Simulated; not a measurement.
`[CH3][Zn-]1[O]C(C(F)(F)F)=CC(C(F)(F)F)=[O+]1` + H–F → `[F][Zn-]1[O]C(C(F)(F)F)=CC(C(F)(F)F)=[O+]1` + CH₄  (ligand exchange at a Zn–C bond)

Gas-phase electronic energies from the program, PBE0-D4/def2-TZVP geometries. CBS: MP2 limit from def2 TZ/QZ plus the TZ coupled-cluster correction, frozen cores. This one scheme is used for every species. Functionals use def2-TZVPP. HSE06 is defined as in plane-wave codes. Scalar relativity is left out up to krypton.

```tsv
level	ΔE (kJ/mol)	difference from CCSD(T)/CBS
revPBE-D4	-68.7	10.5
r2SCAN-D4	-78.6	0.6
PBE0-D4	-70.0	9.2
r2SCANh-D4	-78.0	1.2
HSE06-D4	-70.0	9.2
CAM-B3LYP-D4	-82.5	-3.3
PBE-QIDH	-74.7	4.5
BLYP	-81.6	-2.4
PBE0	-72.3	6.9
r2SCANh	-79.0	0.2
LC-ωPBE	-80.9	-1.7
RPA@PBE/def2-TZVPP	-74.1	5.1
HF/def2-SVP	-109.8	-30.6
MP2/def2-TZVPP	-68.4	10.8
SCS-MP2/def2-TZVPP	-78.2	1.0
HF/def2-QZVPP	-115.8	-36.6
CCSD(T)/CBS	-79.2	0
```

Largest T1 diagnostic among the species: 0.016.

From BLYP to BHLYP (50 % exact exchange), in def2-TZVPP and without D4, ΔE moves by −7.9 kJ/mol. At CCSD(T), def2-SVP lies −11.3 kJ/mol from the extrapolated value and def2-TZVPP +4.5 kJ/mol.

CCSD(T)/CBS has its own doubt, a few kJ/mol, so smaller differences from it don't rank the levels.

Wall times of runs on species here (2 to 19 atoms): CCSD(T)/def2-SVP single point (2 runs), 0.15 to 0.2 s each on 2 threads; PBE0-D4/def2-TZVP relaxation (4 runs), 0.76 to 77 s each on 2 to 11 threads, plus one NVIDIA H100 GPU for 2 of the runs. The processor was AMD EPYC 7R13 (where recorded). Some hosts were shared, and the program was a development build.
